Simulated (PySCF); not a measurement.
Here is a job for PySCF. The molecule is the adduct of BCl3 and NH3 with one B–Cl bond stretched far past its equilibrium length. The SCF reference is a closed-shell RHF state, which leaves the distant chlorine close to a chloride ion; its orbital energies and dipole moment belong to that charge-separated state, not to the relaxed molecule or to neutral radicals.
```python
from pyscf import gto, scf, mcscf
import numpy

mol = gto.M(
    atom='''
B     0.054229   -0.037460   -0.052609
Cl    0.343587    1.744968   -0.296482
Cl    1.193364   -1.500341    3.908071
Cl   -1.584722   -0.605957   -0.610195
N     1.118449   -0.772598   -1.085050
H     1.018775   -1.786345   -1.008474
H     2.071883   -0.502434   -0.837145
H     0.917587   -0.480022   -2.042931
''',
    basis='6-31g',
    charge=0,
    spin=0,
    verbose=4,
)

mf = scf.RHF(mol)
mf.kernel()
mc = mcscf.CASSCF(mf, 4, 4)
mc.kernel()
occ = numpy.linalg.eigvalsh(mc.fcisolver.make_rdm1(mc.ci, mc.ncas, mc.nelecas))[::-1]
ss = mc.fcisolver.spin_square(mc.ci, mc.ncas, mc.nelecas)[0]
print('natural occupations', occ.round(4), ' <S^2>', round(ss, 4))
```

### Question
What is the computed SCF-reference HOMO-LUMO gap (CASSCF(4,4)/6-31G run with PySCF)?

### Answer
4.88 eV

### Question
Estimate the total energy that CASSCF(4,4)/6-31G returns for this input.

### Answer
-1459.275577 Ha

### Question
Give the SCF-reference HOMO energy at the level CASSCF(4,4)/6-31G.

### Answer
-7.23 eV

### Question
What number of basis functions does CASSCF(4,4)/6-31G give?

### Answer
63

### Question
Estimate the SCF-reference dipole moment that CASSCF(4,4)/6-31G returns for this input.

### Answer
19.26 D
